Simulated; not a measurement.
`CN[SiH](Cl)Cl` → `Cl[Si]Cl` + CH₃NH₂ at 500 K and 1 bar (silylene formation by 1,1-elimination).

Isolated molecules relaxed with PBE0-D4/def2-TZVP; ΔE leaves out vibrations. CBS: MP2 limit from def2 TZ/QZ plus the TZ coupled-cluster correction, frozen cores. This one scheme is used for every species. Each species was taken in one conformer, which may not be the lowest.

| species | CCSD(T)/CBS energy (Eh) | H − E (kJ/mol) | S (J/(mol·K)) |
| --- | --- | --- | --- |
| `CN[SiH](Cl)Cl` | -1304.53018 | 223.5 | 427.5 |
| `Cl[Si]Cl` | -1208.69388 | 30.7 | 309.5 |
| CH₃NH₂ | -95.75281 | 191.8 | 270.3 |

H − E and S are ideal-gas, rigid-rotor, harmonic terms from PBE0-D4/def2-TZVP, for one conformer and one mirror image of each species. 1 Eh = 2625.50 kJ/mol, R = 8.31446 J/(mol·K).

Question: By hand: ΔE, ΔH, ΔS and ΔG.

Answer: ΔE = (-1208.69388) + (-95.75281) − (-1304.53018) = 0.08349 Eh = 219.2 kJ/mol. Δ(H − E) = 30.7 + 191.8 − 223.5 = -1.0, so ΔH = 218.2 kJ/mol. ΔS = 309.5 + 270.3 − 427.5 = 152.3 J/(mol·K). ΔG = 218.2 − 500 × (152.3)/1000 = 142.0 kJ/mol.

Question: By hand: the equilibrium constant, and the temperature at which ΔG would vanish if ΔH and ΔS stayed fixed.

Answer: log₁₀ K = −ΔG/(RT ln 10) = -14.8. ΔG = 0 at ΔH/ΔS = 1433 K.

The number of gas molecules changes by +1, which sets the sign of ΔS. A doubt of 5 kJ/mol in ΔE shifts log₁₀ K by 0.5 here. Other conformers and mirror images would add mixing entropy, several J/(mol·K) or more a flexible species. These are equilibria of isolated gas molecules and say nothing of rates. Largest T1 diagnostic: 0.013 (customary marks: 0.02 for closed shells, 0.045 for open ones).

Wall times of runs on species here (3 to 10 atoms): PBE0-D4/def2-TZVP relaxation (3 runs), 4.4 to 29 s each; PBE0-D4/def2-TZVP vibrational analysis (3 runs), 7.5 s to 2.3 min each. They ran on 2 to 4 threads of Intel Xeon Platinum 8488C (where recorded). Some hosts were shared, so the times are rough. The program was a development build.
